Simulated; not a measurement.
`[CH3][Ge]([SiH3])([Cl])[Cl]` + `O[SiH2][SiH](O)Cl` → `[SiH3][Ge]([Cl])([Cl])[Cl]` + `C[SiH](O)[SiH2]O`  (redistribution)

Gas-phase electronic energies from the program, PBE0-D4/def2-TZVP geometries. CCSD(T)/CBS is the MP2 limit (def2-TZVPP, def2-QZVPP) plus CCSD(T) − MP2 in def2-TZVPP, frozen cores. For Ge outer-core shells are correlated without core-valence functions, which leaves a few kJ/mol of doubt a bond. Scalar relativity is left out up to krypton. Each species was taken in one conformer, which may not be the lowest.

```tsv
level	ΔE (kJ/mol)
SCS-MP2/def2-QZVPP	35.9
CCSD/CBS(def2)	36.5
```

Problem. What does CCSD(T)/CBS give? (An estimate is asked.)

Solution. The calculation gave: +35.9 kJ/mol. The listed levels differ from it by 0.0, 0.6 kJ/mol.

Largest T1 diagnostic among the species: 0.012.

CCSD(T)/CBS has its own doubt, a few kJ/mol and more with outer-core shells, so smaller differences from it don't rank the levels.

Wall times of runs on species here: CCSD(T)/def2-TZVPP single point (4 runs), 11 s to 4.4 min each. They ran on 2 to 4 threads of AMD EPYC 7R13 or Arm Neoverse V2 (where recorded), plus one NVIDIA H100 GPU for one of the runs. Some shared hosts and GPUs; development build.
